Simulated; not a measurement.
Species: Cm III. Configuration: [Rn] 5f7.75 6d0.25 (fractional occupations, a model configuration).

All-electron calculation, Dirac Kohn-Sham, PW91, spin-unpolarised, spherical densities, point nucleus; open shells fill j = l - 1/2 first. Program: a radial shooting solver on a logarithmic mesh with Libxc functionals.

Energy parts (hartree):
total: -31368.3640
kinetic: 39506.5188
electron-nucleus: -81930.4361
Hartree: 11576.5027
exchange-correlation: -520.9493

Orbitals (lengths in bohr, moments of r in powers of bohr; <r^-3> diverges for s and p1/2):
| orbital | occ. | eigenvalue (hartree) | <r^-3> | small-component weight |
|---|---|---|---|---|
| 1s1/2 | 2 | -4728.214 | - | 1.41e-01 |
| 2s1/2 | 2 | -897.9139 | - | 3.36e-02 |
| 2p1/2 | 2 | -866.6718 | - | 3.37e-02 |
| 2p3/2 | 4 | -692.2690 | 41300 | 2.79e-02 |
| 3s1/2 | 2 | -230.0720 | - | 1.16e-02 |
| 3p1/2 | 2 | -215.9349 | - | 1.15e-02 |
| 3p3/2 | 4 | -175.2948 | 10440 | 9.84e-03 |
| 3d3/2 | 4 | -153.4218 | 1866 | 9.74e-03 |
| 3d5/2 | 6 | -145.3922 | 1399 | 9.33e-03 |
| 4s1/2 | 2 | -60.41806 | - | 4.28e-03 |
| 4p1/2 | 2 | -53.98154 | - | 4.17e-03 |
| 4p3/2 | 4 | -43.15817 | 2820 | 3.52e-03 |
| 4d3/2 | 4 | -33.07154 | 477.4 | 3.30e-03 |
| 4d5/2 | 6 | -31.11340 | 347.8 | 3.15e-03 |
| 4f5/2 | 6 | -17.83147 | 88.18 | 2.81e-03 |
| 4f7/2 | 8 | -17.30286 | 82.05 | 2.75e-03 |
| 5s1/2 | 2 | -14.03254 | - | 1.43e-03 |
| 5p1/2 | 2 | -11.45765 | - | 1.33e-03 |
| 5p3/2 | 4 | -8.76525 | 697.8 | 1.10e-03 |
| 5d3/2 | 4 | -5.02295 | 99.54 | 8.90e-04 |
| 5d5/2 | 6 | -4.62275 | 71.26 | 8.38e-04 |
| 5f5/2 | 6 | -0.66471 | 8.626 | 4.03e-04 |
| 5f7/2 | 1.75 | -0.61596 | 7.731 | 3.82e-04 |
| 6s1/2 | 2 | -2.45780 | - | 3.45e-04 |
| 6p1/2 | 2 | -1.70842 | - | 2.73e-04 |
| 6p3/2 | 4 | -1.28551 | 103.0 | 1.99e-04 |
| 6d3/2 | 0.25 | -0.51323 | 6.819 | 8.29e-05 |
| 6d5/2 | 0 | -0.48672 | 4.647 | 7.45e-05 |

The highest occupied level is 6d3/2 at -13.966 eV. Summed over all electrons, <r^2> = 56.43 bohr^2, which gives a Langevin (diamagnetic) susceptibility term of -44.7 x 10^-6 cm^3/mol. The density falls to 0.001 e/bohr^3 at r = 3.74 bohr.

Run time: the calculation behind this needed 0.28 s of wall time on one thread (processor not recorded).
